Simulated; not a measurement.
Values are calculated unless marked as measured or tabulated.
All-electron atom: N in [He] 2s2 2p3.

Code: a radial shooting solver on a logarithmic mesh with Libxc functionals. Model: Dirac Kohn-Sham, BLYP, spin-unpolarised, spherical densities, finite nucleus; open shells are shared between the two j in proportion to 2j + 1; Fermi nuclear charge, rms radius 2.5582 fm.

Energy parts (hartree):
total: -54.51831
kinetic: 54.43007
electron-nucleus: -128.21429
Hartree: 25.90023
exchange-correlation: -6.63431

Orbitals (lengths in bohr, moments of r in powers of bohr; r(90%) holds 90 % of the orbital's charge):
| orbital | occ. | eigenvalue (hartree) | <r^4> | r(90%) |
|---|---|---|---|---|
| 1s1/2 | 2 | -14.16180 | 0.01344 | 0.412 |
| 2s1/2 | 2 | -0.67790 | 9.056 | 2.12 |
| 2p1/2 | 1 | -0.26005 | 23.10 | 2.61 |
| 2p3/2 | 2 | -0.25933 | 23.22 | 2.62 |

The highest occupied level is 2p3/2 at -7.057 eV. The density falls to 0.001 e/bohr^3 at r = 3.49 bohr. Summed over all electrons, <r^2> = 13.21 bohr^2, which gives a Langevin (diamagnetic) susceptibility term of -10.5 x 10^-6 cm^3/mol. For comparison, the ionisation energy in NIST's Atomic Spectra Database is 14.534 eV (measured). In exact Kohn-Sham theory the highest level is minus the ionisation energy, but local and semilocal functionals leave it too shallow, through self-interaction and a potential that decays too fast; potentials with the right tail come closer.

Beside tabulated values, note that spin-unpolarised runs miss the spin-polarisation part of the exchange energy of open shells.

Time and hardware: the calculation behind this took 0.04 s on one thread (processor not recorded).
